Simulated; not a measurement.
V+, 22 electrons, occupied as [Ar] 3d4 (the NIST ground configuration).

Calculated with a radial shooting solver on a logarithmic mesh with Libxc functionals: Dirac Kohn-Sham, PBE, spin-unpolarised, spherical densities, point nucleus; open shells are shared between the two j in proportion to 2j + 1; speed of light set to 1370.36 atomic units (10 times the physical value, a model run).

Energy parts (hartree):
part                       energy
total                  -943.38190
kinetic                 942.66479
electron-nucleus      -2234.13180
Hartree                 392.94829
exchange-correlation    -44.86317

Orbitals (lengths in bohr, moments of r in powers of bohr; r(90%) holds 90 % of the orbital's charge):
orbital  occ.  eigenvalue (hartree)  r(90%)
1s1/2       2             -195.8365   0.119
2s1/2       2             -21.95190   0.482
2p1/2       2             -18.53067   0.451
2p3/2       4             -18.52810   0.451
3s1/2       2              -2.64604    1.45
3p1/2       2              -1.72434    1.60
3p3/2       4              -1.72404    1.60
3d3/2     1.6              -0.33220    2.78
3d5/2     2.4              -0.33218    2.78

The highest occupied level is 3d5/2 at -9.039 eV. The density falls to 0.001 e/bohr^3 at r = 3.68 bohr.

Time and hardware: the run behind this needed 0.09 s on one thread (processor not recorded).
